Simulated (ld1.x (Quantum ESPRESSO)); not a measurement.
**Logarithmic derivatives: thorium, TM**

```
Element                 : thorium (Th)
Generator               : ld1.x (Quantum ESPRESSO) 7.5
Type                    : norm-conserving Troullier–Martins (Kleinman–Bylander form)
Functional              : PBE
Relativity              : fully relativistic
Frozen core             : [Xe] 4f14 5d10 6s2
Valence charge          : 10
Reference configuration : 5f0 6p6 6d2 7s1.5 7p0.5
Partial waves           : 7s (bound): rc 3.45 bohr; 6p (bound): rc 2.15 bohr; 6d (bound): rc 2.75 bohr; 5f (bound, empty): rc 1.80 bohr
Local potential         : all-electron potential smoothed inside 3.35 bohr (lloc = -2)
Core correction         : none
```

Open shells are filled in proportion to 2j + 1 (rel_dist='average').

Occupied shells without a wave of their own: 7p. They enter only through the test configuration that unscreens the potential.

The phase is arctan(r·u′/u) with u = r·R(r), unwrapped; energies in Ry, scanned from -4 to 5 Ry. A pole is an energy at which the radial function vanishes at the test radius. The pseudo phase is shifted by a multiple of π to meet the all-electron one at the reference energy, and phase errors are pseudo minus all-electron; the curves can meet again beyond the range given. Levels narrower than the energy grid can be missing from the lists of poles.

Problem. For each channel, where are the poles, and over which energies does the pseudopotential scatter like the atom?

Solution.

| channel | radius (bohr) | reference energy (Ry) | poles, all-electron | poles, pseudo | unbroken range about the reference energy with phases within 0.05 rad | phase error 1 Ry above the reference energy (rad) |
| --- | --- | --- | --- | --- | --- | --- |
| s | 3.74 | -0.35 | -3.39, 0.86 | 0.29, 1.13, 4.82 | -3.3 to 0.1 | -3.046 |
| p1/2 | 3.74 | -2.19 | -2.16, 1.60 | -2.16, 1.93 | below -0.4 | +0.006 |
| p3/2 | 3.74 | -1.61 | -1.54, 2.14 | -1.54, 2.30 | below 0.0 | +0.008 |
| d3/2 | 3.74 | -0.29 | 0.11, 3.74 | 0.11, 3.92 | below 1.3 | +0.007 |
| d5/2 | 3.74 | -0.25 | 0.20, 3.89 | 0.20, 4.01 | below 1.4 | +0.005 |
| f5/2 | 3.74 | -0.34 | -0.30, 2.34 | -0.30, 2.99 | below 0.4 | +0.136 |
| f7/2 | 3.74 | -0.30 | -0.24, 2.38 | -0.24, 3.02 | below 0.4 | +0.151 |

Phases in the d3/2 channel:

```tsv
E (Ry)	all-electron	pseudo
-4.00	1.432	1.432
-3.52	1.422	1.422
-3.04	1.409	1.410
-2.56	1.393	1.393
-2.08	1.369	1.369
-1.60	1.331	1.331
-1.12	1.254	1.254
-0.64	0.947	0.949
-0.16	-1.320	-1.320
0.32	-1.660	-1.657
0.80	-1.813	-1.804
1.28	-2.105	-2.059
1.76	-3.527	-3.259
2.24	-4.393	-4.333
2.72	-4.576	-4.550
3.20	-4.656	-4.638
3.68	-4.707	-4.691
4.16	-4.748	-4.732
4.64	-4.791	-4.771
```

The run behind this took 5.7 s of wall time on one thread (processor not recorded).
